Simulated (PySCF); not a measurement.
**Substituent effects on chemical shifts**

Parent skeleton `[F:1][CH:2]([F:3])[SiH:4]1[CH2:5][SiH2:6][SiH2:7]1`; one hydrogen on atom 2 is replaced by X. Hydrogens on one atom are averaged.

Theoretical values (PySCF 2.14): GIAO PBE0/pcSseg-1 shieldings, coordinates at the GFN2-xTB level. One conformer, in vacuum, equivalent nuclei averaged, no relativistic terms.

Chemical shifts δ = σref − σ; 19F (170.95 ppm) vs CFCl3; 13C (186.93 ppm), 29Si (349.16 ppm), 1H (31.72 ppm) against TMS, all at this level.

Known members:
```json
{"X": "C2H5", "F1": "-107.0", "C2": "137.8", "F3": "-130.8", "Si4": "-15.4", "C5": "-1.4", "Si6": "-58.1", "Si7": "-76.5", "H(Si4)": "5.14", "H(C5)": "0.75"}
{"X": "CH2Cl", "F1": "-122.3", "C2": "137.6", "F3": "-115.1", "Si4": "-18.8", "C5": "-2.2", "Si6": "-60.9", "Si7": "-64.6", "H(Si4)": "5.09", "H(C5)": "0.83"}
{"X": "OCH3", "F1": "-104.0", "C2": "139.6", "F3": "-99.2", "Si4": "-18.8", "C5": "-0.6", "Si6": "-57.2", "Si7": "-68.4", "H(Si4)": "5.08", "H(C5)": "0.79"}
{"X": "CH=NMe", "F1": "-134.0", "C2": "131.5", "F3": "-124.5", "Si4": "-14.8", "C5": "-0.8", "Si6": "-56.8", "Si7": "-71.8", "H(Si4)": "5.03", "H(C5)": "0.74"}
{"X": "CHF2", "F1": "-142.6", "C2": "132.1", "F3": "-142.3", "Si4": "-26.1", "C5": "-4.1", "Si6": "-56.4", "Si7": "-66.9", "H(Si4)": "5.23", "H(C5)": "0.93"}
```

Four more derivatives gave (δ, ppm):
| compound | F1 | C2 | F3 | Si4 | C5 | Si6 | Si7 | H(Si4) | H(C5) |
| --- | --- | --- | --- | --- | --- | --- | --- | --- | --- |
| 1 | -139.1 | 128.1 | -145.1 | -7.5 | -0.2 | -56.2 | -71.2 | 5.10 | 0.87 |
| 2 | -114.0 | 133.7 | -116.7 | -13.7 | 2.4 | -57.5 | -72.0 | 5.14 | 1.40 |
| 3 | -103.8 | 145.5 | -110.1 | -14.7 | 0.7 | -58.0 | -73.8 | 5.10 | 0.96 |
| 4 | -155.7 | 131.4 | -135.6 | -17.5 | -1.6 | -56.5 | -68.5 | 5.06 | 0.84 |

Problem. Their substituents are CH2CN, CHO, COOH, SCH3. Which is which?

Solution. 1: X = COOH (O=C(O)C(F)(F)[Si@@H]1C[SiH2][SiH2]1); 2: X = CH2CN (N#CCC(F)(F)[Si@@H]1C[SiH2][SiH2]1); 3: X = SCH3 (CSC(F)(F)[Si@H]1C[SiH2][SiH2]1); 4: X = CHO (O=CC(F)(F)[Si@@H]1C[SiH2][SiH2]1).

Unscaled 19F shifts against computed CFCl3 carry errors that often reach 10 to 50 ppm.

Run times: 9 timed runs behind this (PBE0/pcSseg-1 NMR shielding; inputs of 17 to 21 atoms) took 71 s to 1.8 min of wall time each (median 82 s), on one thread of various Arm Neoverse processors. The hosts were shared with other jobs.
